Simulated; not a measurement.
All-electron atom: Lr1.25+ in [Hg] 5f14 6p5.75 7s2 (fractional occupations, a model configuration).

All-electron calculation, Dirac Kohn-Sham, BLYP, spin-unpolarised, spherical densities, point nucleus; open shells are shared between the two j in proportion to 2j + 1. Program: a radial shooting solver on a logarithmic mesh with Libxc functionals.

Energy parts (eV):
total: -1028223.57
kinetic: 1367603.34
electron-nucleus: -2754911.22
Hartree: 375320.98
exchange-correlation: -16236.67

Orbitals (lengths in bohr, moments of r in powers of bohr; r(90%) holds 90 % of the orbital's charge):
orbital,occ.,eigenvalue (eV),<r^2>,<r>,r(90%),small-component weight
1s1/2,2,-153870.7,0.0001856,0.01138,0.0214,1.68e-01
2s1/2,2,-30066.51,0.002683,0.04689,0.0750,4.06e-02
2p1/2,2,-29068.29,0.001798,0.03730,0.0643,4.07e-02
2p3/2,4,-22220.43,0.002953,0.04918,0.0801,3.25e-02
3s1/2,2,-7856.816,0.01752,0.1231,0.183,1.41e-02
3p1/2,2,-7408.458,0.01555,0.1149,0.175,1.41e-02
3p3/2,4,-5784.164,0.02157,0.1361,0.204,1.16e-02
3d3/2,4,-5117.776,0.01594,0.1165,0.181,1.15e-02
3d5/2,6,-4814.275,0.01750,0.1225,0.189,1.10e-02
4s1/2,2,-2134.763,0.07953,0.2651,0.380,5.35e-03
4p1/2,2,-1927.361,0.07830,0.2619,0.380,5.23e-03
4p3/2,4,-1480.580,0.1035,0.3018,0.435,4.30e-03
4d3/2,4,-1165.143,0.1001,0.2947,0.435,4.08e-03
4d5/2,6,-1087.557,0.1076,0.3059,0.451,3.87e-03
4f5/2,6,-671.8628,0.09574,0.2873,0.440,3.52e-03
4f7/2,8,-649.9347,0.09915,0.2926,0.447,3.44e-03
5s1/2,2,-507.6825,0.3203,0.5349,0.754,1.90e-03
5p1/2,2,-420.9940,0.3397,0.5497,0.781,1.79e-03
5p3/2,4,-302.1819,0.4501,0.6330,0.899,1.42e-03
5d3/2,4,-178.4178,0.5360,0.6868,0.996,1.19e-03
5d5/2,6,-161.0938,0.5805,0.7148,1.04,1.11e-03
6s1/2,2,-81.5138,1.535,1.172,1.67,4.66e-04
6p1/2,1.91667,-55.1840,1.897,1.298,1.87,3.76e-04
6p3/2,3.83333,-36.5169,2.806,1.577,2.29,2.51e-04
5f5/2,6,-23.8404,1.149,0.9728,1.54,6.39e-04
5f7/2,8,-21.1773,1.238,1.007,1.60,6.05e-04
7s1/2,2,-13.4770,10.70,3.091,4.46,6.35e-05

The highest occupied level is 7s1/2 at -13.477 eV. The density falls to 0.001 e/bohr^3 at r = 4.49 bohr.

The run behind this took 0.26 s of wall time on one thread (processor not recorded).
